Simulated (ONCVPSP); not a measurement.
## Pseudopotential generation for Pb (Z = 82): ONCV, PBEsol, scalar-relativistic.

ONCVPSP 4.0.1 input, shortened (lines: element, Z, core and valence counts, functional; n l f; lmax; l rc ep ncon nbas qcut; lloc lpopt rc5 dvloc0; l nproj debl; icmod fcfact rcfact), PBEsol, scalar-relativistic:

```
  Pb 82.00   13    2  -116133      upf
    1    0    2.00
    2    0    2.00
    2    1    6.00
    3    0    2.00
    3    1    6.00
    3    2   10.00
    4    0    2.00
    4    1    6.00
    4    2   10.00
    4    3   14.00
    5    0    2.00
    5    1    6.00
    5    2   10.00
    6    0    1.50
    6    1    2.50
    2
    0    1.75    0.00    3    6    3.10
    1    2.75    0.00    4    8    3.00
    2    2.40    0.02    3    8    4.10
    4    2    1.40    6.00
    0    2    1.80
    1    2    1.60
    2    2    3.80
    3    2.75    1.70
```

All-electron outer shells of the reference configuration (PBEsol, scalar-relativistic, ld1.x):

| shell | level (eV) | outermost node (bohr) | outermost maximum (bohr) |
| --- | --- | --- | --- |
| 5p | -86.74 | 0.49 | 0.88 |
| 5d | -22.03 | 0.52 | 1.07 |
| 6s | -12.67 | 1.01 | 1.95 |
| 6p | -3.89 | 1.18 | 2.60 |

Calculated quality:

```json
{"Cutoffs needed": "11 Ha and 23 Ha (the cutoffs (Ha) at which the residual kinetic energy of the hardest occupied pseudo-wave falls to 1 and 0.1 mHa per electron) The cutoffs count occupied waves only; projector 2 of the d channel, the hardest unoccupied one, needs 68 Ha at the loose tolerance.", "Ghost test": "no bound ghost flagged; GHOST(+) flagged for d at 9.3 eV, s at 111.3 eV", "Largest excitation error": "-482 meV (all-electron minus pseudo) for 6s2 6p0, out of 4 test configurations", "rms error of d²Exc/dni dnj": "11.62 mHa without and 2.69 mHa with the model core"}
```

Generation and tests took about 6 s on one core of a shared server CPU.
